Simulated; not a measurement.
Reactions of C3H6O2 (`CCOC=O`).

Calculated with an electronic-structure code (gas phase, PBE0-D4/def2-TZVP geometries, no zero-point term in ΔE). CBS: MP2 limit from def2 TZ/QZ plus the TZ coupled-cluster correction, frozen cores. This one scheme is used for every species. def2 core potentials past Kr. For Ge, Se, Te outer-core shells are correlated without core-valence functions, which leaves a few kJ/mol of doubt a bond. Scalar relativity is left out up to krypton. Each species was taken in one conformer, which may not be the lowest.

| reaction | CCSD(T)/CBS(def2) (kcal/mol) |
| --- | --- |
| `CCOC=O` + `[NH2][GeH3]` → `O=C[NH][GeH3]` + `CCO` | -2.1 |
| `CCOC=O` + `B[TeH]` → `B[Te]C` + `COC=O` | ? |
| `CCOC=O` + H₂Se → `O=C[SeH]` + `CCO` | 12.5 |
| `CCOC=O` + H–F → `CCF` + `O=CO` | 2.9 |
| `CCOC=O` + `CCCO` → `CCCOCC` + `O=CO` | 0.3 |
| `CCOC=O` + `CCCSC` → `CCCSCC` + `COC=O` | ? |
| `CCOC=O` + H₂ → `COC=O` + CH₄ | -13.4 |

(1) Fill in the missing values. (Best estimate.)

Largest T1 diagnostic: 0.016, for `O=CO`.

Answers

(1) Computed: `CCOC=O` + `B[TeH]` → `B[Te]C` + `COC=O`: -0.5 kcal/mol; `CCOC=O` + `CCCSC` → `CCCSCC` + `COC=O`: +2.0 kcal/mol.

Wall times of runs on species here: PBE0-D4/def2-TZVP vibrational analysis (15 runs), 0.15 s to 4.7 min each. They ran on 2 to 4 threads of various AMD EPYC, Arm Neoverse and Intel Xeon processors (where recorded). Some shared hosts; development build.
